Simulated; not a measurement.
Harmonic frequencies (cm⁻¹) at PBE0-D4/def2-TZVP from the program: 6, 17, 38, 61, 71, 108, 127, 144, 413, 492, 543, 663, 707, 727, 729, 741, 750, 955, 958, 995, 1013, 1195, 1198, 1447, 1448, 1448, 1451, 2152, 2181, 2192, 3064, 3065, 3154, 3154, 3170, 3172.

Each molecule was computed in one conformer, which needn't be the lowest.

Q: Which molecule is it?
A. `C[CH2][InH][O][SiH3]`
B. `[SiH3][N]([SiH3])[InH2]`
C. `[CH3][In]([CH3])[O][SiH3]`
D. `C[CH2][In]([F])[F]`

A: C.

Wall times of runs on species here: PBE0-D4/def2-TZVP vibrational analysis (4 runs), 90 s to 3.5 min each. They ran on 2 to 4 threads of AMD EPYC 7R13 or Arm Neoverse V1, plus one NVIDIA H100 GPU for 2 of the runs. Shared hosts and GPUs; development build.
